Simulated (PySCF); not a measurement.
**Two-dimensional NMR puzzle**

Compound of formula C6H9NO2. Correlations simulated from computed shifts and the bond graph:

HSQC (one-bond C–H):
| δH | δC |
| --- | --- |
| 8.14 | 172.5 |
| 4.52 | 74.6 |
| 4.28 | 76.9 |
| 3.72 | 74.6 |
| 3.62 | 76.9 |
| 2.78 | 68.4 |
| 2.64 | 48.5 |
| 2.11 | 48.5 |

COSY cross peaks (H two or three bonds apart, from the bond graph; peaks can be absent where the dihedral angle is near 90°):
| δH | δH |
| --- | --- |
| 8.14 | 2.78 |
| 4.52 | 3.72 |
| 4.52 | 2.64 |
| 4.52 | 2.11 |
| 4.28 | 3.62 |
| 4.28 | 2.78 |
| 3.72 | 2.64 |
| 3.72 | 2.11 |
| 3.62 | 2.78 |
| 2.64 | 2.11 |

HMBC (two and three bonds, from the bond graph):
| δH | δC |
| --- | --- |
| 8.14 | 210.2, 76.9, 68.4 |
| 4.52 | 210.2, 76.9, 48.5 |
| 4.28 | 210.2, 172.5, 74.6, 68.4 |
| 3.72 | 210.2, 76.9, 48.5 |
| 3.62 | 210.2, 172.5, 74.6, 68.4 |
| 2.78 | 210.2, 172.5, 76.9, 48.5 |
| 2.64 | 210.2, 74.6, 68.4 |
| 2.11 | 210.2, 74.6, 68.4 |

Carbons without hydrogens: δ 210.2.

[PySCF: structure optimised with GFN2-xTB; PBE0/pcSseg-1 with gauge-including orbitals; one computed conformer; isolated molecule; non-relativistic]

Scale: ¹H (σ = 31.72 ppm) and ¹³C (σ = 186.93 ppm) against TMS (reference shieldings calculated alike).

Exchangeable hydrogens are left out of these lists.

Assemble the structure.

Answers

`[H]/N=C\[C@H]1COCCC1=O`.

Structure with atom numbers: `[H]/[N:1]=[CH:2]\[C@H:3]1[CH2:4][O:5][CH2:6][CH2:7][C:8]1=[O:9]`; H(Xn) means a hydrogen on atom n. Ha(C4), Ha(C6), Ha(C7) are cis to C2 on the ring; Hb(C4), Hb(C6), Hb(C7) are trans to C2 on the ring.

δC 210.2 is C8, a ketone carbonyl carbon. δC 172.5 is C2, a C=N carbon (δH 8.14). δC 76.9 is C4, an sp3 CH2 bonded to O (δH 4.28, 3.62). δC 74.6 is C6, an sp3 CH2 bonded to O (δH 4.52, 3.72). δC 68.4 is C3, an sp3 CH α to a carbonyl (δH 2.78). δC 48.5 is C7, an sp3 CH2 α to a carbonyl (δH 2.11, 2.64). HMBC from δH 8.14 reaches the proton-free carbon C8. HMBC from δH 4.52 reaches the proton-free carbon C8. HMBC from δH 4.28 reaches the proton-free carbon C8. HMBC from δH 3.72 reaches the proton-free carbon C8. COSY links 8.14–2.78, 4.52–3.72, 4.52–2.64, 4.52–2.11, 4.28–3.62, 4.28–2.78.

This is the structure that produced the data.

OH and NH positions are those of a molecule without intermolecular hydrogen bonds; in solution they move with solvent, concentration and temperature, and exchange usually removes their couplings. Shifts are as computed. Against solution values, carbons near 30 ppm lie about +3 ppm off and those near 130 ppm about +5 ppm. Of 1211 compounds with measured shifts, 218 miss one by over three times the rms of a fit or turn the order of signals round; such compounds aren't used in these exercises.

Time and hardware: the PBE0/pcSseg-1 NMR shielding run behind this (18 atoms in its input) took 55 s (wall time) on one thread of Arm Neoverse N1, with a peak memory of 0.86 GiB. The host was shared, so the time is rough.
